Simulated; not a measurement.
Worked example: the barrier

An elementary step of C2H9FSi, singlet (CH₅FSi ([CH3][SiH2][F]) + CH₄ → C₂H₈Si (C[SiH2]C) + HF; bonds formed: Si1–C7, F2–H6; bonds broken: Si1–F2, H6–C7). “Start” is the structure reached by relaxing down from the saddle towards the reactants; PBE0-D4/def2-TZVP structures. The saddle:

Si1  (-0.267, -0.302, -0.612)
F2  (1.709, -0.107, -0.502)
H3  (-0.059, -0.512, -2.063)
H4  (-1.717, 0.091, -0.555)
C5  (-0.175, -1.735, 0.571)
H6  (1.049, 0.855, -0.163)
C7  (0.066, 1.678, 0.118)
H8  (0.732, -2.321, 0.430)
H9  (-0.185, -1.369, 1.602)
H10  (-1.055, -2.371, 0.444)
H11  (-0.485, 2.196, -0.665)
H12  (-0.539, 1.583, 1.019)
H13  (0.926, 2.314, 0.377)
(Å)

Program: an electronic-structure code. Basis: def2-TZVPP and def2-QZVPP. Cores are frozen in the correlated methods.

Energies in eV:

| quantity | saddle | start |
| --- | --- | --- |
| Hartree–Fock, triple zeta (X = 3) | -12772.00052 | -12776.08502 |
| Hartree–Fock, quadruple zeta (X = 4) | -12772.48888 | -12776.58992 |
| MP2 correlation, X = 3 | -21.59385 | -20.61495 |
| MP2 correlation, X = 4 | -23.18271 | -22.18423 |
| CCSD(T) correlation, X = 3 | -23.59561 | -22.68828 |

**Question.** Work out the barrier at the basis limit: extrapolate Hartree–Fock as E(X) = E∞ + A exp(−7.88 √X) and the MP2 correlation as E(X) = E∞ + B X^−2.97 (the exponents that Neese and Valeev fitted for def2-TZVPP and QZVPP), then add CCSD(T) − MP2 in triple zeta.

**Answer.** Each step is linear, so take the differences first (saddle − start): Hartree–Fock 4.08450 (X = 3) and 4.10104 (X = 4); MP2 correlation -0.97890 and -0.99848; CCSD(T) correlation -0.90733.
Two points give E∞ = E(4) + w [E(4) − E(3)], with w = 1/(exp(7.88 (2 − √3)) − 1) = 0.1377 for Hartree–Fock and w = 1/((4/3)^2.97 − 1) = 0.7407 for the correlation.
Hartree–Fock: 4.10104 + 0.1377 × 0.01654 = 4.1033 eV.
MP2 correlation: -0.99848 + 0.7407 × (-0.01958) = -1.0130 eV.
CCSD(T) − MP2: -0.90733 − (-0.97890) = 0.0716 eV.
Sum: 4.1033 + (-1.0130) + 0.0716 = 3.1619 eV, or 72.91 kcal/mol. Plain CCSD(T) in triple zeta gives 3.1772 eV, so the larger basis shifts the result by -0.0153 eV.

The T1 diagnostic stays at or below 0.012.

Labels in which every atom is bracketed show which atoms are joined, not bond orders.

For scale, one of the runs: CCSD(T)/def2-TZVPP, 261 basis functions, launched by `dft run in.yaml --threads 4 --pin off --events-out ev --progress --plain --max-ram 9574MiB`. Time: 3 min of wall clock on 4 CPU threads of an Intel Xeon; the host was shared. Peak host memory: 6.3 GiB.
